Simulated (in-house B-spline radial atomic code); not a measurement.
Ionisation energies along the 81-electron series, configuration [Xe] 4f14 5d10 6s2 6p1, as differences of self-consistent energies. Dirac energy differences include first-order Breit, QED and recoil terms. NIST's values go from ground level to ground level; the uncertainty of those that are theory runs from under 0.1 % in few-electron ions to several per cent in heavy many-electron ones. Computed with a B-spline radial code for spherical atoms: Dirac-Hartree-Fock, average of the configuration, finite nuclei.

```tsv
ion	configuration after	ionisation energy (eV)	IE/(q+1)² (eV)	Breit and QED recoil part (eV)	tabulated value (eV)	tabulated kind	computed minus tabulated (eV)
Tl	[Xe] 4f14 5d10 6s2	4.97	4.9693	-0.0028238	6.108287	measured	-1.14
Pb+	[Xe] 4f14 5d10 6s2	13.22	3.3042	-0.011075	15.0325	measured	-1.82
Bi2+	[Xe] 4f14 5d10 6s2	23.09	2.5652	-0.02053	25.57075	measured	-2.48
Po3+	[Xe] 4f14 5d10 6s2	34.32	2.1451	-0.031172	36	tabulated theory	-1.68
At4+	[Xe] 4f14 5d10 6s2	46.79	1.8717	-0.043047	50.39	semi-empirical	-3.60
Rn5+	[Xe] 4f14 5d10 6s2	60.41	1.6782	-0.056207	64	tabulated theory	-3.59
Fr6+	[Xe] 4f14 5d10 6s2	75.14	1.5334	-0.070689	80	tabulated theory	-4.86
Ra7+	[Xe] 4f14 5d10 6s2	90.91	1.4205	-0.086538	97	tabulated theory	-6.09
Ac8+	[Xe] 4f14 5d10 6s2	107.72	1.3299	-0.10379	113.9	tabulated theory	-6.18
Th9+	[Xe] 4f14 5d10 6s2	125.53	1.2553	-0.1225	133	tabulated theory	-7.47
Pa10+	[Xe] 4f14 5d10 6s2	144.33	1.1928	-0.1427	153	tabulated theory	-8.67
U11+	[Xe] 4f14 5d10 6s2	164.10	1.1396	-0.16446	173	tabulated theory	-8.90
Np12+	[Xe] 4f14 5d10 6s2	184.83	1.0937	-0.1878	196	tabulated theory	-11.17
Pu13+	[Xe] 4f14 5d10 6s2	206.52	1.0537	-0.21281	219	tabulated theory	-12.48
Am14+	[Xe] 4f14 5d10 6s2	229.15	1.0184	-0.23951	242	tabulated theory	-12.85
```

Where a p, d or f electron is removed, the computed value is a mean over both j, so part of the spin-orbit splitting enters the gap to the tabulated one, beside averaging over terms, missing correlation and the tabulated value's own uncertainty.

Time and hardware: 30 timed runs behind this took 1.2 to 2.4 s of wall time each (median 1.8 s), on one thread (processor not recorded).
